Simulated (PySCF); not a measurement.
Family: adamantane-like sesquioxide and sesquichalcogenide cages. Gas-phase values, no solvent. Each species was relaxed from one start; no search for lower structures was made at this level. Multiplicities of some members were assumed. In the def2 sets, heavy atoms carry core potentials.

The HOMO–LUMO gap from two functionals at the same geometries (B3LYP-D3(BJ)/def2-SVP), both in PySCF: PBE-D3(BJ)/def2-SVP and B3LYP-D3(BJ)/def2-SVP. B3LYP has the VWN-RPA correlation part, as in Gaussian. 

| species | PBE-D3(BJ)/def2-SVP (eV) |
|---|---|
| In4O6 | 0.74 |
| Al4O6 | 2.47 |
| Sb4S6 | 2.70 |
| Y4O6 | 2.83 |

What does B3LYP-D3(BJ)/def2-SVP give for each?


- In4O6: 2.45
- Al4O6: 4.33
- Sb4S6: 4.12
- Y4O6: 4.28
Over these rows, drawn at random from the members with no instability flagged (it was tested for open shells, ions and some series alone), PBE minus B3LYP-D3(BJ): mean -1.61 eV, from -1.86 eV to -1.42 eV.
